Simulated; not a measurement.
Reaction (ligand exchange at a B–S bond): `BSC(=C)[SiH3]` + `[OH][AlH][OH]` → `B[O][AlH][OH]` + `C=C([SiH3])S`

Program: an electronic-structure code. Geometries: PBE0-D4/def2-TZVP. ΔE: electronic, gas phase. CCSD(T)/CBS is the MP2 limit (def2-TZVPP, def2-QZVPP) plus CCSD(T) − MP2 in def2-TZVPP, frozen cores. This one scheme is used for every species. Functionals use def2-TZVPP. Each species was taken in one conformer, which may not be the lowest.

| level | ΔE (eV) |
| --- | --- |
| ωB97M-V | -0.39 |
| PBE | -0.30 |
| PBE0 | -0.34 |
| SCS-MP2/def2-TZVPP | -0.41 |
| HF/def2-QZVPP | -0.68 |
| MP2/def2-QZVPP | -0.32 |
| SCS-MP2/def2-QZVPP | -0.40 |
| MP2/CBS(def2) | -0.30 |

(1) What does CCSD(T)/CBS give? (An estimate is asked.)

Largest T1 diagnostic among the species: 0.014.

## Answers

(1) The program gave: -0.34 eV. The listed levels differ from it by -0.05, 0.04, 0.00, -0.07, -0.34, 0.02, -0.06, 0.04 eV.

In def2-TZVPP, CCSD(T) changes the Hartree–Fock value by +0.30 eV (the triples alone add +0.06 eV) and MP2 changes it by +0.34 eV. The D4 term adds +0.06 eV with B3LYP and +0.03 eV with PBE0; it sums over pairs of atoms, weighted by their polarisabilities, and B3LYP, whose exchange is more repulsive, gets the larger term. From PBE to PBE0 (25 % exact exchange), in def2-TZVPP and without D4, ΔE moves by −0.04 eV.

B3LYP here is the variant with VWN-RPA as its local correlation; programs differ in this.

CCSD(T)/CBS has its own doubt, a few kJ/mol and more with outer-core shells, so smaller differences from it don't rank the levels.

Wall-clock times of runs on species here (6 to 12 atoms): PBE0-D4/def2-TZVPP single point (4 runs), 0.45 to 4.2 s each; wB97M-V/def2-TZVPP single point (4 runs), 1.4 to 17 s each; MP2/def2-QZVPP single point (3 runs), 19 to 37 s each; PBE0-D4/def2-TZVP vibrational analysis (3 runs), 11 s to 2.9 min each. They ran on 2 to 4 threads of various Arm Neoverse and Intel Xeon processors. The hosts were shared, so the times are rough. The program was a development build.
